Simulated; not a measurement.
Species: Lu+. Configuration: [Xe] 4f14 6s2.

Calculated with a radial shooting solver on a logarithmic mesh with Libxc functionals: Dirac Kohn-Sham, PBE, spin-unpolarised, spherical densities, finite nucleus; Fermi nuclear charge, rms radius 5.37 fm.

Energy parts (hartree):
| part | energy |
|---|---|
| total | -14579.0058 |
| kinetic | 16245.9056 |
| electron-nucleus | -36228.7421 |
| Hartree | 5705.6846 |
| exchange-correlation | -301.8540 |

Orbitals (lengths in bohr, moments of r in powers of bohr):
| orbital | occ. | eigenvalue (hartree) | <r> |
|---|---|---|---|
| 1s1/2 | 2 | -2320.807 | 0.01932 |
| 2s1/2 | 2 | -395.0982 | 0.08125 |
| 2p1/2 | 2 | -377.1790 | 0.06740 |
| 2p3/2 | 4 | -336.1124 | 0.07502 |
| 3s1/2 | 2 | -89.78366 | 0.2122 |
| 3p1/2 | 2 | -81.84348 | 0.2020 |
| 3p3/2 | 4 | -73.08411 | 0.2162 |
| 3d3/2 | 4 | -59.58668 | 0.1898 |
| 3d5/2 | 6 | -57.67421 | 0.1942 |
| 4s1/2 | 2 | -18.13147 | 0.4779 |
| 4p1/2 | 2 | -14.89605 | 0.4850 |
| 4p3/2 | 4 | -12.90368 | 0.5177 |
| 4d3/2 | 4 | -7.58053 | 0.5410 |
| 4d5/2 | 6 | -7.21686 | 0.5525 |
| 5s1/2 | 2 | -2.56508 | 1.170 |
| 5p1/2 | 2 | -1.66805 | 1.309 |
| 5p3/2 | 4 | -1.41213 | 1.419 |
| 4f5/2 | 6 | -0.70870 | 0.7133 |
| 4f7/2 | 8 | -0.65268 | 0.7287 |
| 6s1/2 | 2 | -0.40588 | 3.267 |
| 5d3/2 | 0 | -0.34729 | 2.322 |
| 5d5/2 | 0 | -0.33100 | 2.403 |
| 6p1/2 | 0 | -0.25728 | 4.036 |
| 6p3/2 | 0 | -0.23472 | 4.308 |

The highest occupied level is 6s1/2 at -11.044 eV. For comparison, the ionisation energy in NIST's Atomic Spectra Database is 14.13 eV (semi-empirical). In exact Kohn-Sham theory the highest level is minus the ionisation energy, but local and semilocal functionals leave it too shallow, through self-interaction and a potential that decays too fast; potentials with the right tail come closer. The electron density at the nucleus is 1.111e+06 e/bohr^3. The density falls to 0.001 e/bohr^3 at r = 4.63 bohr. Summed over all electrons, <r^2> = 56.50 bohr^2, which gives a Langevin (diamagnetic) susceptibility term of -44.7 x 10^-6 cm^3/mol.

The run behind this took 0.27 s of wall time on one thread (processor not recorded).
